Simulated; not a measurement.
Consider the silylene formation by 1,1-elimination: `C#CC[SiH2]C` → `C#CC` + `C[SiH]`.

Calculated with an electronic-structure code (gas phase, PBE0-D4/def2-TZVP geometries, no zero-point term in ΔE). CCSD(T)/CBS is the MP2 limit (def2-TZVPP, def2-QZVPP) plus CCSD(T) − MP2 in def2-TZVPP, frozen cores. This one scheme is used for every species. DFT in def2-TZVPP. One conformer a species, not always the lowest.

`C#CC[SiH2]C`:

```xyz
13

C     0.150    1.529    2.157
C     0.722    0.923    1.292
C     1.346    0.190    0.214
Si    0.109   -0.134   -1.186
C    -1.379   -1.059   -0.549
H    -0.337    2.069    2.934
H     1.731   -0.770    0.575
H     2.199    0.746   -0.188
H    -0.290    1.175   -1.768
H     0.813   -0.922   -2.237
H    -1.093   -2.038   -0.156
H    -1.857   -0.495    0.255
H    -2.112   -1.214   -1.343
```

`C#CC`:

```xyz
7

C    -1.279    0.117   -1.115
C    -0.376    0.034   -0.328
C     0.714   -0.065    0.622
H    -2.079    0.190   -1.812
H     0.720    0.792    1.299
H     0.623   -0.971    1.226
H     1.677   -0.097    0.108
```

`C[SiH]`:

Z-matrix (Å, degrees):
```
C
Si 1 1.892
H 1 1.098 2 109.5
H 1 1.098 2 109.7 3 -115.3
H 1 1.091 2 113.8 3 122.2
H 2 1.531 1 94.2 3 58.0
```

```tsv
level	ΔE (kJ/mol)
PBE	223.1
MP2/def2-TZVPP	249.3
CCSD(T)/def2-TZVPP	228.5
SCS-MP2/def2-QZVPP	239.6
```

Problem. What does CCSD(T)/CBS give? (An estimate is asked.)

Solution. The calculation gave: +233.9 kJ/mol. The listed levels differ from it by -10.8, 15.4, -5.4, 5.7 kJ/mol.

Largest T1 diagnostic among the species: 0.012.

In def2-TZVPP, CCSD(T) changes the Hartree–Fock value by +16.0 kJ/mol (the triples alone add +4.3 kJ/mol) and MP2 changes it by +36.7 kJ/mol. The D4 term adds +16.4 kJ/mol with B3LYP and +9.3 kJ/mol with PBE0; it sums over pairs of atoms, weighted by their polarisabilities, and B3LYP, whose exchange is more repulsive, gets the larger term. From PBE to PBE0 (25 % exact exchange), in def2-TZVPP and without D4, ΔE moves by +11.4 kJ/mol.

B3LYP here is the variant with VWN-RPA as its local correlation; programs differ in this.

CCSD(T)/CBS has its own doubt, a few kJ/mol and more with outer-core shells, so smaller differences from it don't rank the levels.

Wall times of runs on species here (6 to 13 atoms): PBE0-D4/def2-TZVPP single point (3 runs), 0.75 to 3.1 s each on 2 to 4 threads; CCSD(T)/def2-TZVPP single point (3 runs), 4.3 s to 2.7 min each on 2 to 4 threads; PBE0-D4/def2-TZVP relaxation (3 runs), 4.9 to 25 s each on 2 to 4 threads; PBE0-D4/def2-TZVP vibrational analysis (2 runs), 21 to 24 s each on 2 to 4 threads; MP2/def2-QZVPP single point, 27 s on 4 threads; CCSD(T)/def2-QZVPP single point, 3.9 min on 2 threads. The processor was Arm Neoverse V1 (where recorded). Some hosts were shared, so the times are rough. The program was a development build.
